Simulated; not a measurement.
The structure below was handed to an optimiser as a first guess. C3H2Si, drawn as C#CC#[SiH].

```xyz
6

C     -0.8548    -0.1377    -0.2029
C      0.5023     0.0809     0.1192
Si     1.9915     0.3208     0.4728
C     -2.0133    -0.3243    -0.4779
H      3.4049     0.5484     0.8083
H     -3.0306    -0.4882    -0.7194
```
Charge 0, spin multiplicity 1.

Level of theory: PBE0/def2-TZVP, restricted.

After 5 energy evaluations the energy has fallen by 3.06 kcal/mol and the intended bonds are there. The end point (C∞v): saddle of order 2, 434i, 434i cm⁻¹. The lowest imaginary mode moves mainly H5. The symmetry of the start probably held the run here.
Displaced along the imaginary mode, the structure relaxes by a further 11.4 kcal/mol and now the bonds are those of the previous point (now against before: C–Si 1.68 against 1.59 Å; H–Si 1.50 against 1.46 Å; sorted bond angles differing by up to 78°). The end point (Cs): minimum.

Final geometry:
Bonds (Å): C1–C2 1.336, C1–C4 1.222, C2–Si3 1.681, Si3–H5 1.501, C4–H6 1.065; angles (°): C2–C1–C4 177.2, C1–C2–Si3 164.4, C2–Si3–H5 101.7, C1–C4–H6 179.9.

Another start of this set ends 7.15 kcal/mol lower at this level (C1=C2[SiH]=C12; Cs). Bonds are judged by distance (1.2 times the sum of covalent radii, 1.32 for bridging hydrogen, 1.5 where pieces are held stiffly; atoms across a flat four-ring of two O, N, S or halogen bridges, and doubly bridged s-block atoms, are not joined).
